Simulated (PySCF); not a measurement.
Cartesian coordinates in Å; atom numbers follow the order of the lines, from 1:
```xyz
14

C     2.6312    0.2877    0.0401
C     1.3819   -0.0920    0.7573
N     0.3124   -0.3217    0.1527
Si   -1.2725   -0.7928    0.6210
C    -2.4215    0.5383   -0.0868
H     3.3890   -0.4781    0.2029
H     2.4405    0.3895   -1.0241
H     3.0174    1.2240    0.4396
H     1.4823   -0.1561    1.8509
H    -1.5266   -0.9459    2.0641
H    -1.4477   -2.0799   -0.0548
H    -2.2908    0.6317   -1.1602
H    -2.2367    1.5134    0.3546
H    -3.4595    0.2815    0.1007
```

Calculated, not measured (PySCF 2.14): shieldings: GIAO PBE0/pcSseg-1, GFN2-xTB structure. One computed conformer, no relativistic terms, isolated molecule, averaged over atoms made equivalent by symmetry, fast rotation or ring inversion.

Chemical shifts δ = σref − σ; ¹³C (σref 186.93), ¹H (σref 31.72), ²⁹Si (σref 349.16) vs TMS; ¹⁵N (σref 267.73) vs NH3, all at this level.

| atoms | nucleus | count | Hirshfeld charge | δ (ppm) |
| --- | --- | --- | --- | --- |
| H9 | ¹H | 1 | 0.04 | 8.81 |
| C1 | ¹³C | 1 | -0.12 | 33.4 |
| C5 | ¹³C | 1 | -0.21 | -2.9 |
| C2 | ¹³C | 1 | 0.07 | ? |
| N3 | ¹⁵N | 1 | -0.24 | 384.4 |
| H6/H7/H8 | ¹H | 3 | 0.05 | 2.17 |
| Si4 | ²⁹Si | 1 | 0.37 | ? |
| H12/H13/H14 | ¹H | 3 | 0.04 | 0.30 |
| H10/H11 | ¹H | 2 | -0.09 | ? |

Question: Estimate the values marked ?.

Answer: 
- C2: 176.6 ppm, C=N carbon
- H10/H11: 5.03 ppm, hydrogen on a silicon bonded to C, N
- Si4: -38.1 ppm, silicon bonded to C, N, 2 H

Shifts are as computed. Against solution values, carbons near 30 ppm lie about +3 ppm off and those near 130 ppm about +5 ppm. Of 1211 compounds with measured shifts, 218 miss one by over three times the rms of a fit or turn the order of signals round; such compounds aren't used in these exercises. Experimental scales use liquid or dissolved standards, which lie at an offset from isolated NH3 (liquid NH3: subtract about 20 ppm). Unscaled 15N shifts of sp2 nitrogen come out 20 to 40 ppm too high even then.

Run time: the PBE0/pcSseg-1 NMR shielding run behind this (14 atoms in its input) needed 24 s on one thread of Arm Neoverse N1, with a peak memory of 0.66 GiB. The host was shared with other jobs, which can slow a run.
